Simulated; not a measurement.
Species: Ra24+. Configuration: [Kr] 4d10 4f14 5s1.75 5p2 6p0.25 (fractional occupations, a model configuration). Method: Dirac Kohn-Sham, exchange-only PBE, spin-unpolarised, spherical densities, point nucleus; open shells fill j = l - 1/2 first; computed with a radial shooting solver on a logarithmic mesh with Libxc functionals.

Normalised radial functions P(r) = r R(r) (large component), r in bohr:

r,4d5/2,5s1/2
0.0009966,0.0000,0.1381
0.001319,0.0001,0.1652
0.001745,0.0001,0.1951
0.002309,0.0003,0.2267
0.003055,0.0007,0.2573
0.004042,0.0014,0.2825
0.005348,0.0031,0.2953
0.007075,0.0068,0.2858
0.009362,0.0145,0.2419
0.01239,0.0302,0.1516
0.01639,0.0611,0.0092
0.02169,0.1196,-0.1734
0.02869,0.2230,-0.3529
0.03796,0.3903,-0.4474
0.05023,0.6275,-0.3567
0.06646,0.8972,-0.0340
0.08794,1.0825,0.4041
0.1164,0.9846,0.6350
0.154,0.4260,0.3280
0.2037,-0.5334,-0.4204
0.2695,-1.4656,-0.9017
0.3566,-1.8216,-0.4251
0.4718,-1.4543,0.7335
0.6243,-0.7657,1.4794
0.826,-0.2495,1.2164
1.093,-0.0444,0.5153
1.446,-0.0036,0.1049
1.913,-0.0001,0.0086
2.532,0.0000,0.0002
3.35,0.0000,0.0000

4d5/2: eigenvalue -1147.4 eV, 1 radial node at r = 0.176 bohr, <r> = 0.383 bohr, 90 % of the charge inside 0.566 bohr. 5s1/2: eigenvalue -766.79 eV, 4 radial nodes at r = 0.0166, 0.0680, 0.176, 0.398 bohr, <r> = 0.678 bohr, 90 % of the charge inside 0.948 bohr.

Cost: the run behind this took 0.2 s of wall time on one thread of Arm Neoverse N1. The host was shared with other jobs.
